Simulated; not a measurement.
Molecular dynamics of CH5FGe

Input:

```yaml
crystal:
  periodic: [false, false, false]
  atoms:
    - { symbol: Ge, position_ang: [-0.830862, 0.086114, 0.363489] }
    - { symbol: F, position_ang: [0.869009, -1.054251, 1.17054] }
    - { symbol: C, position_ang: [0.448419, 0.391487, -0.895316] }
    - { symbol: H, position_ang: [1.12019, -0.590088, 0.278683] }
    - { symbol: H, position_ang: [-1.038677, 0.974642, 1.582041] }
    - { symbol: H, position_ang: [-1.79572, -1.090113, 0.305684] }
    - { symbol: H, position_ang: [0.331865, -0.099184, -1.859328] }
    - { symbol: H, position_ang: [0.895777, 1.381493, -0.945692] }
basis:
  gaussian: { orbitals: def2-SVP }
hamiltonian:
  xc: { name: BHLYP }
  dispersion: d4
md:
  timestep: 0.5
  n_steps: 200
  ensemble: nve
  temperature: 300.0
  initial_velocities: maxwell_boltzmann
  seed: 3318
```

Run as:

```bash
$ dft run input.yaml --threads 2 --pin off --max-ram 3072MiB --backend cpu --events-out ev --progress --plain --runs-dir out
```

It starts at the highest image of a converged band. Of that band: Neighbouring images differ by up to 1.8 eV, so the band resolves the path poorly. A vibrational analysis at the climbing image gives one clearly imaginary mode, 561i cm⁻¹: a first-order saddle point.

Output, in part (step lines, the closing report, with atoms numbered from 0):

```
md step     0: t =     0.00 fs  T =   300.0 K  F+E_penalty+E_count = -60339.20057445 eV  E_kin = 0.232668 eV  conserved = -60338.96790645 eV  (27 SCF iters)
md step     1: t =     0.50 fs  T =   294.5 K  F+E_penalty+E_count = -60339.19626770 eV  E_kin = 0.228439 eV  conserved = -60338.96782889 eV  (31 SCF iters)
md step     2: t =     1.00 fs  T =   280.0 K  F+E_penalty+E_count = -60339.18482718 eV  E_kin = 0.217162 eV  conserved = -60338.96766478 eV  (32 SCF iters)
md step     3: t =     1.50 fs  T =   259.5 K  F+E_penalty+E_count = -60339.16875510 eV  E_kin = 0.201291 eV  conserved = -60338.96746428 eV  (32 SCF iters)
md step     4: t =     2.00 fs  T =   237.1 K  F+E_penalty+E_count = -60339.15115436 eV  E_kin = 0.183876 eV  conserved = -60338.96727851 eV  (32 SCF iters)
md step     5: t =     2.50 fs  T =   216.3 K  F+E_penalty+E_count = -60339.13492152 eV  E_kin = 0.167775 eV  conserved = -60338.96714671 eV  (32 SCF iters)
md step     6: t =     3.00 fs  T =   199.9 K  F+E_penalty+E_count = -60339.12211388 eV  E_kin = 0.155023 eV  conserved = -60338.96709096 eV  (32 SCF iters)
md step     7: t =     3.50 fs  T =   188.9 K  F+E_penalty+E_count = -60339.11358823 eV  E_kin = 0.146474 eV  conserved = -60338.96711420 eV  (32 SCF iters)
[... lines left out ...]
Total energy: -60341.25900974 eV, -2217.5003678337 hartree
Atom 0 at    -0.548234    -0.061516     0.363052 Å, force    -1.855941     2.177942    -0.901120 eV/Å
Atom 1 at     0.137906    -0.926685     1.675211 Å, force     1.473021    -0.576340    -0.063563 eV/Å
Atom 2 at     0.056019     0.856647    -1.400259 Å, force     0.165438     1.189552    -0.580085 eV/Å
Atom 3 at     0.257070     0.090474    -2.202781 Å, force    -0.363395     0.769701     0.798409 eV/Å
Atom 4 at    -1.176311     1.032760     1.257845 Å, force     0.138523     0.180943    -0.365841 eV/Å
Atom 5 at    -1.660523    -0.992358    -0.035432 Å, force    -0.244668    -0.497919    -0.371465 eV/Å
Atom 6 at    -0.808029     1.628589    -1.790604 Å, force     1.876636    -2.288744     1.337791 eV/Å
Atom 7 at     0.992154     1.507567    -1.331272 Å, force    -1.189612    -0.955133     0.145874 eV/Å
Dipole moment:     0.054014     0.233535    -0.522321 e Å
```

The steps, from the saved trajectory:

```tsv
time (fs)	T (K)	potential energy less start (eV)	conserved less start (meV/atom)
0.0	300	0.000	0.00
3.0	200	0.078	0.10
6.0	168	0.103	0.06
9.0	218	0.065	0.14
12.0	785	-0.375	0.14
15.0	1185	-0.684	0.33
18.0	2119	-1.416	-0.63
21.0	1942	-1.272	0.21
24.0	3084	-2.166	-0.79
27.0	2668	-1.833	0.48
30.0	2865	-1.991	-0.14
33.0	2281	-1.536	0.09
36.0	2239	-1.512	-1.03
39.0	2222	-1.498	-0.95
42.0	2452	-1.669	-0.01
45.0	3192	-2.244	-0.12
48.0	3141	-2.204	-0.06
51.0	3190	-2.247	-0.72
54.0	2240	-1.503	0.15
57.0	2347	-1.591	-0.44
60.0	1715	-1.094	0.45
63.0	1545	-0.968	-0.31
66.0	863	-0.434	0.30
69.0	1388	-0.852	-1.05
72.0	1482	-0.924	-0.82
75.0	1614	-1.019	0.00
78.0	2351	-1.592	-0.20
81.0	2669	-1.835	0.31
84.0	2959	-2.066	-0.45
87.0	2054	-1.361	-0.10
90.0	1289	-0.772	-0.67
93.0	766	-0.364	-0.32
96.0	1649	-1.048	-0.25
99.0	2614	-1.796	-0.14
```

All steps were run. The conserved energy stayed within 1.4 meV per atom of its start (net change -0.46 meV per atom), so the integration is sound. The system heated up, since it started high on the potential surface and ran downhill. A run of 0.1 ps of so small a system gives no equilibrium averages. The orbitals stay closed-shell, which can raise the energy where a bond breaks towards radicals; this wasn't checked here.

The step under study would form F2–H4 and break Ge1–F2, C3–H4. These pairs go: F2–H4 1.04 → 4.01 Å, Ge1–F2 2.20 → 1.71 Å, C3–H4 1.67 → 1.13 Å. In the last frame they stand as before the step (other bonds may differ from the relaxed reactants and products). It ends as one piece, CH5FGe. Pairs count as bonded within 1.25 times the sum of covalent radii (0.12 Å more for H–H).

Last frame:

```xyz
8
Properties=species:S:1:pos:R:3
Ge -0.548 -0.061 0.363
F 0.138 -0.927 1.675
C 0.056 0.857 -1.400
H 0.257 0.090 -2.203
H -1.176 1.033 1.258
H -1.661 -0.992 -0.035
H -0.808 1.629 -1.791
H 0.992 1.508 -1.331
```

The run took 4.5 min on 2 threads of Intel(R) Xeon(R) Platinum 8488C (Sapphire Rapids) (shared host), peak memory 0.19 GiB.
